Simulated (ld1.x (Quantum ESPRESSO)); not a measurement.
# Scattering properties, ultrasoft potential for Dy (Z = 66)

```json
{"Element": "dysprosium (Dy)", "Generator": "ld1.x (Quantum ESPRESSO) 7.5", "Type": "ultrasoft", "Functional": "PBEsol", "Relativity": "scalar-relativistic", "Frozen core": "[Kr] 4d10", "Valence charge": "20", "Reference configuration": "4f10 5s2 5p6 5d0 6s2 6p0", "Partial waves": "5s (bound): rcut 1.70, rcutus 2.00 bohr; 6s (bound): rcut 1.70, rcutus 2.00 bohr; 5p (bound): rcut 2.20, rcutus 2.65 bohr; 6p (bound, empty): rcut 2.20, rcutus 2.65 bohr; 5d (bound, empty): rcut 1.90, rcutus 2.60 bohr; 5d channel at 1.85 Ry: rcut 1.90, rcutus 2.60 bohr; 4f (bound): rcut 0.75, rcutus 0.80 bohr; 4f channel at 2.2 Ry: rcut 0.75, rcutus 0.80 bohr", "Local potential": "all-electron potential smoothed inside 2.25 bohr (lloc = -2)", "Core correction": "none", "Augmentation charge": "PSQ, inside the norm-conserving radii"}
```

The phase is arctan(r·u′/u) with u = r·R(r), unwrapped; energies in Ry, scanned from -6 to 5 Ry. A pole is an energy at which the radial function vanishes at the test radius. The pseudo phase is shifted by a multiple of π to meet the all-electron one at the reference energy, and phase errors are pseudo minus all-electron; the curves can meet again beyond the range given. Levels narrower than the energy grid can be missing from the lists of poles.

| channel | radius (bohr) | reference energy (Ry) | poles, all-electron | poles, pseudo | unbroken range about the reference energy with phases within 0.05 rad | phase error 1 Ry above the reference energy (rad) |
| --- | --- | --- | --- | --- | --- | --- |
| s | 2.91 | -0.28 | -3.56, 2.51 | -3.55, 2.50 | the whole range | -0.000 |
| p | 2.91 | -0.08 | -1.71, 3.89 | -1.71, 3.52 | below 4.4 | -0.020 |
| d | 2.91 | -0.09 | 0.76 | 0.76 | the whole range | -0.000 |
| f | 2.91 | -0.23 | -0.20, 3.62 | -0.20, 3.63 | the whole range | +0.000 |

Phases in the p channel:

| E (Ry) | all-electron | pseudo |
| --- | --- | --- |
| -6.00 | 1.421 | 1.421 |
| -5.48 | 1.413 | 1.412 |
| -4.96 | 1.403 | 1.402 |
| -4.44 | 1.390 | 1.390 |
| -3.92 | 1.374 | 1.373 |
| -3.40 | 1.351 | 1.350 |
| -2.88 | 1.311 | 1.310 |
| -2.36 | 1.199 | 1.198 |
| -1.84 | -1.368 | -1.367 |
| -1.32 | -1.736 | -1.736 |
| -0.80 | -1.827 | -1.827 |
| -0.28 | -1.925 | -1.926 |
| 0.24 | -2.103 | -2.103 |
| 0.76 | -2.589 | -2.599 |
| 1.28 | -3.742 | -3.780 |
| 1.80 | -4.318 | -4.345 |
| 2.32 | -4.514 | -4.537 |
| 2.84 | -4.609 | -4.633 |
| 3.36 | -4.668 | -4.696 |
| 3.88 | -4.712 | -4.748 |
| 4.40 | -4.748 | -4.799 |
| 4.92 | -4.783 | -4.864 |

Time and hardware: the run behind this took 5.2 s of wall time on one thread (processor not recorded).
